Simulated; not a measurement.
Stepwise reaction of `CCB(F)CC` with hydrogen chloride, as a gas-phase model of exchange steps in deposition or etching. ΔE in kJ/mol; ΔG adds harmonic PBE0-D4 terms to CCSD(T)/CBS, at 1 bar.

Isolated molecules relaxed with PBE0-D4/def2-TZVP; ΔE leaves out vibrations. CBS: MP2 limit from def2 TZ/QZ plus the TZ coupled-cluster correction, frozen cores. This one scheme is used for every species. DFT in def2-TZVPP. B3LYP here is the variant with VWN-RPA as its local correlation; programs differ in this. One conformer a species, not always the lowest.

| step | reaction | PBE-D4 | B3LYP-D4 | ωB97M-V | CCSD(T)/CBS | ΔG(500 K) |
| --- | --- | --- | --- | --- | --- | --- |
| 1 | `CCB(F)CC` + HCl → `CCB(F)Cl` + `CC` | -96.0 | -96.0 | -94.4 | -92.6 | -86.6 |

(1) Give the row of step 2, `CCB(F)Cl` + HCl → `FB(Cl)Cl` + `CC`. (An estimate is asked.)

(2) By hand: ΔE of the 2 steps together at CCSD(T)/CBS.

Results:

(1) The calculation gave: 
| step | reaction | PBE-D4 | B3LYP-D4 | ωB97M-V | CCSD(T)/CBS | ΔG(500 K) |
| --- | --- | --- | --- | --- | --- | --- |
| 2 | `CCB(F)Cl` + HCl → `FB(Cl)Cl` + `CC` | -71.4 | -70.7 | -68.1 | -65.9 | -54.5 |

(2) (-92.6) + (-65.9) = -158.5 kJ/mol, or -79.2 kJ/mol a step.

In ΔE each step is higher than the one before. All are downhill at CCSD(T)/CBS. ΔG lies between -86.6 and -54.5 kJ/mol a step. PBE-D4 differs from CCSD(T)/CBS by -5.5 to -3.4 kJ/mol a step. Only this route is followed, and other bonds may react first. Isolated molecules leave out the surface, adducts and barriers. Largest T1 diagnostic: 0.012.

Wall-clock times of runs on species here (2 to 16 atoms): PBE-D4/def2-TZVPP single point (5 runs), 0.25 to 3 s each; B3LYP-D4/def2-TZVPP single point (5 runs), 0.25 to 4.2 s each; PBE0-D4/def2-TZVP relaxation (5 runs), 0.65 s to 2.6 min each; PBE0-D4/def2-TZVP vibrational analysis (5 runs), 1.5 s to 3.4 min each. They ran on 2 to 4 threads of various Arm Neoverse and Intel Xeon processors (where recorded). Some hosts were shared, and the program was a development build.
